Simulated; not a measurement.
Mt0.5+, configuration [Rn] 5f14 6d(up 3.5, down 3.5) 7s(up 0.75, down 0.75) (fractional occupations, a model configuration).

Calculated with a radial shooting solver on a logarithmic mesh with Libxc functionals: scalar-relativistic Kohn-Sham, r2SCAN, spin-polarised, spherical densities, finite nucleus; meta-GGA in the generalised Kohn-Sham scheme; Fermi nuclear charge, rms radius 6.02 fm (estimated from 0.836 A^(1/3) + 0.57 fm).

Energy parts (eV):
| part | energy |
|---|---|
| total | -1186271.82 |
| kinetic | 1534488.26 |
| electron-nucleus | -3129273.41 |
| Hartree | 426123.88 |
| exchange-correlation | -17610.55 |

Orbitals (lengths in bohr, moments of r in powers of bohr; r(90%) holds 90 % of the orbital's charge):
1s: occ. 2; eigenvalue (eV) -178654.3; r(90%) 0.0196; <1/r> 174.5
2s: occ. 2; eigenvalue (eV) -35927.58; r(90%) 0.0685; <1/r> 41.25
2p: occ. 6; eigenvalue (eV) -27514.43; r(90%) 0.0709; <1/r> 30.23
3s: occ. 2; eigenvalue (eV) -9572.346; r(90%) 0.166; <1/r> 14.81
3p: occ. 6; eigenvalue (eV) -7313.008; r(90%) 0.182; <1/r> 11.82
3d: occ. 10; eigenvalue (eV) -5855.492; r(90%) 0.173; <1/r> 10.67
4s: occ. 2; eigenvalue (eV) -2698.662; r(90%) 0.344; <1/r> 6.476
4p: occ. 6; eigenvalue (eV) -1965.285; r(90%) 0.386; <1/r> 5.355
4d: occ. 10; eigenvalue (eV) -1407.724; r(90%) 0.407; <1/r> 4.797
4f: occ. 14; eigenvalue (eV) -878.9155; r(90%) 0.402; <1/r> 4.438
5s: occ. 2; eigenvalue (eV) -679.8500; r(90%) 0.675; <1/r> 3.035
5p: occ. 6; eigenvalue (eV) -439.8730; r(90%) 0.780; <1/r> 2.514
5d: occ. 10; eigenvalue (eV) -239.5015; r(90%) 0.902; <1/r> 2.142
5f: occ. 14; eigenvalue (eV) -54.9764; r(90%) 1.18; <1/r> 1.681
6s: occ. 2; eigenvalue (eV) -117.8640; r(90%) 1.42; <1/r> 1.355
6p: occ. 6; eigenvalue (eV) -56.0332; r(90%) 1.81; <1/r> 1.037
6d: occ. 7; eigenvalue (eV) -10.0425; r(90%) 2.98; <1/r> 0.6692
7s: occ. 1.5; eigenvalue (eV) -11.9817; r(90%) 3.80; <1/r> 0.4868

The highest occupied level is 6d at -10.042 eV. The electron density at the nucleus is 3.073e+07 e/bohr^3 (large components only). Summed over all electrons, <r^2> = 75.01 bohr^2, which gives a Langevin (diamagnetic) susceptibility term of -59.4 x 10^-6 cm^3/mol.

Run time: the run behind this took 0.3 s of wall time on one thread (processor not recorded).
